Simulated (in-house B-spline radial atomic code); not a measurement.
Ionising the americium ion Am¹³⁺ with different functionals

Computed with an all-electron radial atomic-structure program (B-spline basis): scalar-relativistic (spin-free X2C) Hamiltonian, Fermi nucleus of rms radius 5.9048 fm, spin-polarised at highest spin, spherical fractional occupations for the functionals. The ionisation energy is the difference of two self-consistent energies, [Xe] 4f14 5d10 6s2 6p2 → [Xe] 4f14 5d10 6s2 6p1, without Breit or QED terms; ε is the level of the shell that loses the electron (its least bound occupied spin orbital). There is no spin-orbit coupling in this Hamiltonian.

Hybrids are left out here: with spherical fractional occupations of an open shell their exact exchange keeps a self-interaction that integer-occupation calculations don't have.

| method | rung | ΔSCF (eV) | -ε(6p) (eV) |
| --- | --- | --- | --- |
| OLYP | GGA | 214.31 | 206.42 |
| BP86 | GGA | 214.14 | 206.12 |
| PBE | GGA | 213.95 | 205.95 |
| TPSS | meta-GGA | 213.71 | 205.82 |

Problem. How do they compare with the NIST value?

Solution. NIST lists 225 eV ± 3 (tabulated theory, ground level to ground level). Errors run from -11.29 to -10.69 eV. The correlated functionals all miss on the same side by more than they spread, so the cause is common to them (spin-orbit coupling, Breit-QED terms, multiplet and fine-structure energies, or a listed next ion that isn't the cheapest removal here) and closeness doesn't rank the functionals.

Timing: 4 timed runs behind this needed 0.29 to 0.71 s of wall time each, on one thread (processor not recorded).
